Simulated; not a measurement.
Bond length: PBE against B3LYP (VWN5) for 7 species with C–H bonds (Å; each level at its own relaxed geometries; where no basis is named, def2-SVP; neither functional carries a dispersion term). The species D3 is hexamethylcyclotrisiloxane.

```json
[
 {"species": "D3, singlet", "quantity": "mean C–H bond", "PBE": "1.109"},
 {"species": "bis(trimethylsilyl) selenide, singlet", "quantity": "mean C–H bond", "PBE": "1.109"},
 {"species": "Si(Me)(OMe)3, singlet", "quantity": "mean C–H bond", "PBE": "1.112"},
 {"species": "Si(Me)3(Vi), singlet", "quantity": "mean C–H bond", "PBE": "1.109"},
 {"species": "Si(OMe)4, singlet", "quantity": "mean C–H bond", "PBE": "1.112"},
 {"species": "Ga(Et)3, singlet", "quantity": "mean C–H bond", "PBE": "1.112"},
 {"species": "Si(Me)(OEt)2H, singlet", "quantity": "mean C–H bond", "PBE": "1.111"}
]
```

Q: Predict the sign and size of the difference between PBE and B3LYP (VWN5) for these rows.

A: Over these rows PBE lies above B3LYP (VWN5) in 7 and below it in 0. Mean signed difference +0.007 Å (median +0.007), mean absolute 0.007 Å. Range: +0.007 (D3, singlet) to +0.008 (Si(Me)(OMe)3, singlet); nearest: D3, singlet; bis(trimethylsilyl) selenide, singlet; Si(Me)3(Vi), singlet; Ga(Et)3, singlet; Si(Me)(OEt)2H, singlet.

```tsv
species	quantity	PBE	B3LYP (VWN5)	PBE − B3LYP (VWN5)
D3, singlet	mean C–H bond	1.109	1.103	+0.007
bis(trimethylsilyl) selenide, singlet	mean C–H bond	1.109	1.103	+0.007
Si(Me)(OMe)3, singlet	mean C–H bond	1.112	1.104	+0.008
Si(Me)3(Vi), singlet	mean C–H bond	1.109	1.102	+0.007
Si(OMe)4, singlet	mean C–H bond	1.112	1.104	+0.008
Ga(Et)3, singlet	mean C–H bond	1.112	1.105	+0.007
Si(Me)(OEt)2H, singlet	mean C–H bond	1.111	1.104	+0.007
```

B3LYP (VWN5) is itself an approximate functional, so these are differences between two approximations. How the rows were picked: each rests on the lowest structure that B3LYP (VWN5) found for a species, here main-group singlets alone whose bonds of this kind lie within 0.06 Å of each other, and only if it has the bonds drawn (isomer and cluster sets apart). 7 such values of this class stand on points that pass the checks (modes over 15 cm⁻¹, clear bonding, no singlet with degenerate open orbitals and, where defined, T1 under 0.022 for singlets or 0.03 for open shells and <S²> within 0.1 of the pure value); species with a large T1 in CCSD(T) are not taken. For 7 of them PBE reaches like points (same bonds, angles within 12°, torsions within 30°, angle sums at three-coordinate atoms within 8°) that pass too. All of them are shown. Differences are taken before rounding.
